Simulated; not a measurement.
Consider the germylene formation by 1,1-elimination: `[CH3][GeH]([NH2])[OH]` → `[NH2][GeH]` + CH₃OH.

Computed with an electronic-structure code on PBE0-D4/def2-TZVP structures; ΔE is electronic, products minus reactants. CCSD(T)/CBS is the MP2 limit (def2-TZVPP, def2-QZVPP) plus CCSD(T) − MP2 in def2-TZVPP, frozen cores. This one scheme is used for every species. Functionals use def2-TZVPP. HSE06 is defined as in plane-wave codes. For Ge outer-core shells are correlated without core-valence functions, which leaves a few kJ/mol of doubt a bond. Scalar relativity is left out up to krypton. Each species was taken in one conformer, which may not be the lowest.

```
             level  ΔE (kJ/mol)  difference from CCSD(T)/CBS
       LDA (SPW92)        224.3                          5.1
          BHLYP-D4        211.5                         -7.7
           ωB97X-V        220.4                          1.2
           ωB97M-V        208.2                        -11.0
          PBE-QIDH        236.3                         17.1
               PBE        188.5                        -30.7
            r2SCAN        219.4                          0.2
             HSE06        207.2                        -12.0
RPA@PBE/def2-TZVPP        206.6                        -12.6
   CCSD/def2-TZVPP        224.5                          5.3
CCSD(T)/def2-TZVPP        227.0                          7.8
     HF/def2-QZVPP        199.3                        -19.9
SCS-MP2/def2-QZVPP        226.8                          7.6
      HF/CBS(def2)        199.1                        -20.1
     MP2/CBS(def2)        238.7                         19.5
    CCSD/CBS(def2)        216.7                         -2.5
       CCSD(T)/CBS        219.2                            0
```

Task: What do rigid-rotor, harmonic-oscillator terms from PBE0-D4/def2-TZVP frequencies (298.15 K, 1 bar) make of the CCSD(T)/CBS value? (Best estimate.)

Result: the program gave: ΔZPE = -1.1 kJ/mol, ΔH = +219.2 kJ/mol, ΔS = 151 J/(mol·K), ΔG = +174.0 kJ/mol.

Largest T1 diagnostic among the species: 0.015.

From BLYP to BHLYP (50 % exact exchange), in def2-TZVPP and without D4, ΔE moves by +42.9 kJ/mol. In def2-TZVPP, CCSD(T) changes the Hartree–Fock value by +26.4 kJ/mol (the triples alone add +2.5 kJ/mol) and MP2 changes it by +45.9 kJ/mol. At CCSD(T), def2-SVP lies −24.7 kJ/mol from the extrapolated value and def2-TZVPP +7.8 kJ/mol.

CCSD(T)/CBS has its own doubt, a few kJ/mol and more with outer-core shells, so smaller differences from it don't rank the levels.

Wall-clock times of runs on species here (5 to 11 atoms): CCSD(T)/def2-SVP single point (3 runs), 0.55 to 4.3 s each on 2 to 4 threads; BHLYP-D4/def2-TZVPP single point (3 runs), 1 to 2 s each on 2 to 4 threads; wB97X-V/def2-TZVPP single point (3 runs), 2.6 to 4.2 s each on 2 to 4 threads; PBE0-D4/def2-TZVP relaxation (3 runs), 6 to 20 s each on 2 to 4 threads; MP2/def2-QZVPP single point, 16 s on 4 threads; CCSD(T)/def2-QZVPP single point (2 runs), 65 to 87 s each on 2 threads. The processor was Intel Xeon Platinum 8581C (where recorded). Some hosts were shared with other jobs. The program was a development build.
